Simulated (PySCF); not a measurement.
## 29Si chemical shifts

- GIAO PBE0/pcSseg-1 shieldings
- coordinates at the GFN2-xTB level
- code: PySCF 2.14
- gas phase, non-relativistic, one conformer, averaged over atoms made equivalent by symmetry, fast rotation or ring inversion

Shieldings were converted by a linear fit to measured shifts: 29Si (scatter 8.9 ppm rms, 25.8 ppm with the 6 outliers that the fit left out vs TMS, solution or neat liquid). A few per cent of atoms miss by over 2 rms, more outside the fitted compound classes.

(1) Give the 29Si shifts of `CC(C)C[SiH2]C([SiH3])[SiH3]`, `C=C1[C@@H](C[SiH3])[C@H]1O[SiH2]F`, `CCCC[SiH2][Si@@H](C)[SiH3]`.

(2) Order these by 29Si shift, lowest first.
A. N[C@@H]1CCN([SiH2]O)C1
B. C#C[C@@H]1[SiH2]CC[C@H]1F
C. [SiH3]c1ccpc2ccccc12

## Answers

(1) 
```csv
compound,environment,δ (ppm)
[CH3:1][CH:2]([CH3:3])[CH2:4][SiH2:5][CH:6]([SiH3:7])[SiH3:8],"Si5: silicon bonded to 2 C, 2 H",-40.9
[CH3:1][CH:2]([CH3:3])[CH2:4][SiH2:5][CH:6]([SiH3:7])[SiH3:8],"Si7/8: silicon bonded to C, 3 H (×2)",-64.7
[CH2:1]=[C:2]1[C@@H:3]([CH2:4][SiH3:5])[C@H:6]1[O:7][SiH2:8][F:9],"Si8: silicon bonded to F, O, 2 H",-30.2
[CH2:1]=[C:2]1[C@@H:3]([CH2:4][SiH3:5])[C@H:6]1[O:7][SiH2:8][F:9],"Si5: silicon bonded to C, 3 H",-66.4
[CH3:1][CH2:2][CH2:3][CH2:4][SiH2:5][Si@@H:6]([CH3:7])[SiH3:8],"Si5: silicon bonded to C, Si, 2 H",-60.7
[CH3:1][CH2:2][CH2:3][CH2:4][SiH2:5][Si@@H:6]([CH3:7])[SiH3:8],"Si6: silicon bonded to C, 2 Si, H",-78.8
[CH3:1][CH2:2][CH2:3][CH2:4][SiH2:5][Si@@H:6]([CH3:7])[SiH3:8],"Si8: silicon bonded to Si, 3 H",-101.4
```

(2) C (-61.5 ppm, silicon bonded to C, 3 H), A (-33.3 ppm, silicon bonded to N, O, 2 H), B (-20.8 ppm, silicon bonded to 2 C, 2 H, in a 5-membered ring).

Run times: 6 timed runs behind this (PBE0/pcSseg-1 NMR shielding; inputs of 17 to 26 atoms) took 32 s to 1.8 min of wall time each (median 72 s), on one thread of various Arm Neoverse and Intel Xeon processors. The hosts were shared with other jobs.
